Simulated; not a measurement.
Kinetic energies: the exact non-interacting value of the Kohn-Sham orbitals and orbital-free approximations, in hartree. Species: Bi [Hg] 6p3; Th4+ [Rn]. Calculated with a radial shooting solver on a logarithmic mesh with Libxc functionals: non-relativistic Kohn-Sham, PBE, spin-polarised, spherical densities, point nucleus. Every spin shell is full or empty, so the densities are truly spherical. Functionals are evaluated on that one density, not self-consistently.

functional           Bi     Th4+
exact           20094.7  24356.2
Thomas-Fermi      19180    23277
von Weizsacker   7025.5   8288.7
TF + vW           26205    31566
TF + vW/9         19960    24198
LC94              20101    24366
APBEK             20106    24371
revAPBEK          20133    24402
Perdew 92         19962    24200
Thakkar           19938    24162
Pearson           19930    24164
PG1               22553    27246
DePristo-Kress    20057    24311
Ernzerhof         20002    24246

Of two timed runs behind this, the shorter needed 0.48 s of wall time and the longer 0.51 s, on one thread (processor not recorded).
